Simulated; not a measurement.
Consider the ligand exchange at a B–C bond: `CB[CH2][SbH2]` + `BS` → `BSBC` + `[CH3][SbH2]`.

Calculated with an electronic-structure code (gas phase, PBE0-D4/def2-TZVP geometries, no zero-point term in ΔE). CCSD(T)/CBS adds triple-zeta CCSD(T) − MP2 to the extrapolated MP2 energy (def2 sets, frozen cores). This one scheme is used for every species. Functionals use def2-TZVPP. Elements past krypton have def2 core potentials. For Sb outer-core shells are correlated without core-valence functions, which leaves a few kJ/mol of doubt a bond. One conformer a species, not always the lowest.

Is it downhill or uphill in electronic energy at CCSD(T)/CBS, and by how much? (Estimate.)

The calculation gave: Downhill: ΔE = -0.30 eV.

What do these levels give: PBE-D4, r2SCAN-D4, PBE0-D4, ωB97X-V, ωB97M-V, HF/def2-TZVPP, MP2/def2-TZVPP, SCS-MP2/def2-TZVPP, HF/def2-QZVPP, MP2/def2-QZVPP, SCS-MP2/def2-QZVPP, CCSD/CBS(def2)? (Estimate.)

The program gave: PBE-D4 -0.28, r2SCAN-D4 -0.31, PBE0-D4 -0.30, ωB97X-V -0.35, ωB97M-V -0.31, HF/def2-TZVPP -0.49, MP2/def2-TZVPP -0.30, SCS-MP2/def2-TZVPP -0.33, HF/def2-QZVPP -0.49, MP2/def2-QZVPP -0.30, SCS-MP2/def2-QZVPP -0.34, CCSD/CBS(def2) -0.32 eV.

Largest T1 diagnostic among the species: 0.015.

In def2-TZVPP, CCSD(T) changes the Hartree–Fock value by +0.20 eV (the triples alone add +0.02 eV) and MP2 changes it by +0.19 eV. The D4 term adds +0.06 eV with B3LYP and +0.03 eV with PBE0; it sums over pairs of atoms, weighted by their polarisabilities, and B3LYP, whose exchange is more repulsive, gets the larger term.

B3LYP here is the variant with VWN-RPA as its local correlation; programs differ in this.

Wall times of runs on species here (5 to 12 atoms): PBE-D4/def2-TZVPP single point (4 runs), 0.66 to 1.9 s each on 2 to 4 threads; B97M-V/def2-TZVPP single point (3 runs), 1.9 to 4.5 s each on 2 threads; CCSD(T)/def2-QZVPP single point, 12 s on 2 threads; PBE0-D4/def2-TZVP vibrational analysis (3 runs), 8 to 72 s each on 2 threads. They ran on various AMD EPYC and Intel Xeon processors (where recorded). Some hosts were shared, so the times are rough. The program was a development build.
